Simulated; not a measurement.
Name a neutral molecule of C, N, O and H with HOMO energy (ωB97M-V/def2-TZVPP) between -10.40 and -10.10 eV and LUMO energy (PBE0/def2-TZVPP) between -2.70 and -2.40 eV (PBE0-D4/def2-TZVP geometry).

`O=[N+]([O-])c1ccccc1` (-10.22 eV, -2.47 eV). Other molecules can fit too; these were computed, each in one conformer that needn't be the lowest.

Wall time of a run on this molecule: PBE0-D4/def2-TZVP vibrational analysis, 3.4 min. It ran on one NVIDIA H100 GPU, with 2 threads of AMD EPYC 7R13. Shared host and GPU; development build.
